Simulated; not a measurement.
All-electron atom: Am V in [Xe] 4f14 5d10 5f5.5 6s1.5 6p6 (fractional occupations, a model configuration). Method: scalar-relativistic Kohn-Sham, MS2 meta-GGA, spin-unpolarised, spherical densities, finite nucleus; meta-GGA in the generalised Kohn-Sham scheme; Fermi nuclear charge, rms radius 5.9048 fm; computed with a radial shooting solver on a logarithmic mesh with Libxc functionals.

Radial electron density D(r) = 4 pi r^2 rho(r):

| r (bohr) | D(r) (e/bohr) |
|---|---|
| 0.0007027 | 16.56 |
| 0.0009447 | 24.32 |
| 0.00126 | 34.74 |
| 0.001694 | 49.02 |
| 0.002259 | 66.58 |
| 0.003038 | 87.75 |
| 0.004052 | 109.2 |
| 0.005447 | 128.1 |
| 0.007265 | 138.0 |
| 0.00969 | 136.3 |
| 0.01303 | 126.1 |
| 0.01738 | 121.6 |
| 0.02336 | 138.9 |
| 0.03116 | 172.5 |
| 0.04189 | 188.3 |
| 0.05588 | 165.4 |
| 0.07512 | 150.0 |
| 0.1002 | 176.4 |
| 0.1336 | 169.8 |
| 0.1797 | 118.6 |
| 0.2396 | 125.2 |
| 0.3222 | 122.2 |
| 0.4297 | 65.91 |
| 0.5777 | 44.45 |
| 0.7706 | 36.74 |
| 1.036 | 20.66 |
| 1.382 | 12.36 |
| 1.843 | 6.125 |
| 2.478 | 1.478 |
| 3.305 | 0.1488 |
| 4.443 | 0.004323 |

D(r) has 4 maxima, at r = 0.00806, 0.0403, 0.114, 0.277 bohr, and minima at 0.0164, 0.0716, 0.199 bohr, inside which lie 1.83, 10.84, 30.21 electrons.

Time and hardware: the run behind this took 0.19 s of wall time on one thread (processor not recorded).
